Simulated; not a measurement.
Results of a calculation; reference values are marked as such.
Minus the highest occupied eigenvalue as an estimate of the ionisation energy, Ac to Ac19+. The LB94 potential has the -1/r tail that LDA and GGA lack but no energy functional. Level of theory: non-relativistic Kohn-Sham, LB94 model potential, spin-polarised, spherical densities, point nucleus; open shells are filled with parallel spins first (spin-orbit coupling, left out, can overturn this in heavy ions); relativity is left out, which matters for an element this heavy (a radial shooting solver on a logarithmic mesh with Libxc functionals).

| species | configuration | HOMO | -e(HOMO) (eV) | <r> (bohr) | IE, NIST (eV) | kind |
|---|---|---|---|---|---|---|
| Ac | [Rn] 6d1 7s2 | 7s down | 5.745 | 4.60 | 5.380 | exp. |
| Ac+ | [Rn] 7s2 | 7s | 11.612 | 4.12 | 11.75 | semi-emp. |
| Ac2+ | [Rn] 7s1 | 7s up | 17.270 | 3.89 | 17.44 | semi-emp. |
| Ac3+ | [Rn] | 6p | 46.603 | 1.97 | 45 | semi-emp. |
| Ac4+ | [Hg] 6p5 | 6p down | 57.886 | 1.92 | 55 | theory |
| Ac5+ | [Hg] 6p4 | 6p down | 69.750 | 1.86 | 67 | theory |
| Ac6+ | [Hg] 6p3 | 6p up | 82.414 | 1.83 | 79 | theory |
| Ac7+ | [Hg] 6p2 | 6p up | 95.000 | 1.79 | 99 | theory |
| Ac8+ | [Hg] 6p1 | 6p up | 108.07 | 1.75 | 114 | theory |
| Ac9+ | [Hg] | 6s | 137.54 | 1.59 | 144 | theory |
| Ac10+ | [Xe] 4f14 5d10 6s1 | 6s up | 152.41 | 1.56 | 161 | theory |
| Ac11+ | [Xe] 4f14 5d10 | 5d | 239.46 | 0.929 | 233 | theory |
| Ac12+ | [Xe] 4f14 5d9 | 5d down | 263.10 | 0.915 | 255 | theory |
| Ac13+ | [Xe] 4f14 5d8 | 5d down | 287.26 | 0.902 | 279 | theory |
| Ac14+ | [Xe] 4f14 5d7 | 5d down | 311.94 | 0.890 | 305 | theory |
| Ac15+ | [Xe] 4f14 5d6 | 5d down | 337.17 | 0.878 | 330 | theory |
| Ac16+ | [Xe] 4f14 5d5 | 5d up | 365.17 | 0.871 | 355 | theory |
| Ac17+ | [Xe] 4f14 5d4 | 5d up | 391.25 | 0.860 | 390 | theory |
| Ac18+ | [Xe] 4f14 5d3 | 5d up | 417.79 | 0.850 | 416 | theory |
| Ac19+ | [Xe] 4f14 5d2 | 5d up | 444.79 | 0.839 | 444 | theory |

Reference values: NIST Atomic Spectra Database (exp. = measured, semi-emp. = semi-empirical, theory = theoretical value adopted there). Relativity is left out here, which matters for elements this heavy. Open shells are spherical and high-spin; term and fine-structure splittings are not resolved. For the highly charged ions the gap to NIST does not measure LB94 alone. Relativity, which these runs lack, binds the s electron of Ac10+ more strongly by about 0.48 eV (Dirac minus Schroedinger energy of a one-electron ion with the same level; inner penetration adds to it), while NIST minus -e(HOMO) is 8.688 eV. Steps in the NIST column where removal passes from j = l + 1/2 to j = l - 1/2 have no counterpart in these runs.

Run times: 20 timed runs behind this needed 0.22 to 3.8 s of wall time each (median 0.24 s), on one thread (processor not recorded).
